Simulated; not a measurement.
Reactions of C$_{3}$H$_{10}$Ge, SMILES `C[CH](C)[GeH3]`.

Calculated with an electronic-structure code (gas phase, PBE0-D4/def2-TZVP geometries, no zero-point term in ΔE). CCSD(T)/CBS is the MP2 limit (def2-TZVPP, def2-QZVPP) plus CCSD(T) − MP2 in def2-TZVPP, frozen cores. This one scheme is used for every species. Functionals use def2-TZVPP. Elements past krypton have def2 core potentials. For Ge, In, Sc, Se outer-core shells are correlated without core-valence functions, which leaves a few kJ/mol of doubt a bond. Scalar relativity is left out up to krypton. One conformer a species, not always the lowest.

```csv
reaction,HF/CBS(def2) (kJ/mol),ωB97X-V (kJ/mol),CCSD/CBS(def2) (kJ/mol),CCSD(T)/CBS(def2) (kJ/mol)
`C[CH](C)[GeH3]` + `[OH][Sc]([Cl])[Cl]` → `C[O][Sc]([Cl])[Cl]` + `C[CH2][GeH3]`,28,40,45,45
`C[CH](C)[GeH3]` + `O[SiH2][S][GeH3]` → `CO[SiH2][S][GeH3]` + `C[CH2][GeH3]`,38,48,55,57
`C[CH](C)[GeH3]` + `N[SiH](F)Cl` → `F[SiH](Cl)[NH][GeH3]` + propane,-51,-34,-31,-29
`C[CH](C)[GeH3]` + `[OH][InH][F]` → `CC(C)[O][InH][F]` + GeH₄,35,41,50,49
`C[CH](C)[GeH3]` + `OC(F)(F)F` → `FC(F)(F)[O][GeH3]` + propane,-81,-60,-53,-50
`C[CH](C)[GeH3]` + `OB(O)O` → `OB(O)[O][GeH3]` + propane,-77,-54,-48,-45
`C[CH](C)[GeH3]` + `B1[NH][AlH][SiH2]1` → `C[N]1B[SiH2][AlH]1` + `C[CH2][GeH3]`,25,28,32,31
`C[CH](C)[GeH3]` + `C[SeH]` → `C[Se][GeH3]` + propane,-92,-78,-76,-75
`C[CH](C)[GeH3]` + `N[SiH](F)F` → `F[SiH](F)[NH][GeH3]` + propane,-51,-33,-30,-28
`C[CH](C)[GeH3]` + `OB(S)Cl` → `CC(C)OB(S)Cl` + GeH₄,25,32,43,43
```

Largest T1 diagnostic: 0.017, for `[OH][InH][F]`.

Wall-clock times of runs on species here (5 to 15 atoms): PBE0-D4/def2-TZVPP single point (24 runs), 0.7 to 13 s each on 2 to 4 threads, plus one NVIDIA H100 GPU for 3 of the runs; PBE0-D4/def2-TZVP vibrational analysis (16 runs), 17 s to 12 min each on 2 to 4 threads. They ran on various AMD EPYC, Arm Neoverse and Intel Xeon processors (where recorded). Some hosts and some GPUs were shared with other jobs. The program was a development build.
